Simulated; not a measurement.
Gas-phase electronic energies from the program, PBE0-D4/def2-TZVP geometries. CBS: MP2 limit from def2 TZ/QZ plus the TZ coupled-cluster correction, frozen cores. This one scheme is used for every species. DFT in def2-TZVPP. B3LYP here is the variant with VWN-RPA as its local correlation; programs differ in this. Each species was taken in one conformer, which may not be the lowest.

Reaction (formal exchange of groups at the Al–Si bond): `C=CN[SiH2][AlH2]` + `[CH3][AlH][OH]` → `[CH3][Al]([OH])[AlH2]` + `C=CN[SiH3]`

(1) Is it downhill or uphill in electronic energy at CCSD(T)/CBS, and by how much? (Estimate.)

(2) What do these levels give: PBE-D4, B3LYP-D4, HF/def2-TZVPP, MP2/def2-TZVPP, SCS-MP2/def2-TZVPP, MP2/CBS(def2)? (Estimate.)

Largest T1 diagnostic among the species: 0.016.

Answers

(1) The calculation gave: Uphill: ΔE = +0.53 eV.

(2) The program gave: PBE-D4 0.68, B3LYP-D4 0.53, HF/def2-TZVPP 0.17, MP2/def2-TZVPP 0.59, SCS-MP2/def2-TZVPP 0.47, MP2/CBS(def2) 0.59 eV.

In def2-TZVPP, CCSD(T) changes the Hartree–Fock value by +0.36 eV (the triples alone add +0.08 eV) and MP2 changes it by +0.43 eV. The D4 term adds +0.13 eV with B3LYP and +0.06 eV with PBE0; it sums over pairs of atoms, weighted by their polarisabilities, and B3LYP, whose exchange is more repulsive, gets the larger term.

Wall-clock times of runs on species here (8 to 13 atoms): PBE-D4/def2-TZVPP single point (4 runs), 1.2 to 3.6 s each on 2 to 4 threads; PBE0-D4/def2-TZVP vibrational analysis (3 runs), 86 s to 2.6 min each on 2 threads, plus one NVIDIA H100 GPU for one of the runs. They ran on various AMD EPYC and Arm Neoverse processors (where recorded). Some hosts and some GPUs were shared, and the program was a development build.
